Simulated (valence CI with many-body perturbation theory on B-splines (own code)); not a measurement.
# Which ion has this spectrum?

A relativistic CI+MBPT calculation for an atom or ion with 65 electrons gives these levels (eV):

```
  J  Parity       E     g
3/2     odd    0.00  1.35
3/2     odd  135.82  1.46
3/2    even  136.41  0.79
5/2     odd  139.71  1.20
1/2     odd  144.86  0.66
5/2    even  166.21  1.20
5/2    even  225.07  1.47
1/2    even  236.14  2.05
3/2    even  237.09  1.19
```

The energies are calculated, and their last digits are not significant.

(1) Which is it?
A. Md36+
B. Rf39+
C. No37+
D. Db40+

## Answers

(1) C. No37+, ground level (5s^2 5p1/2^2 5p3/2) J=3/2.

Timing: the run behind this took 1.8 min of wall time on one thread of Intel Xeon 6975P-C (Granite Rapids). The host was shared with other jobs, which can slow a run.
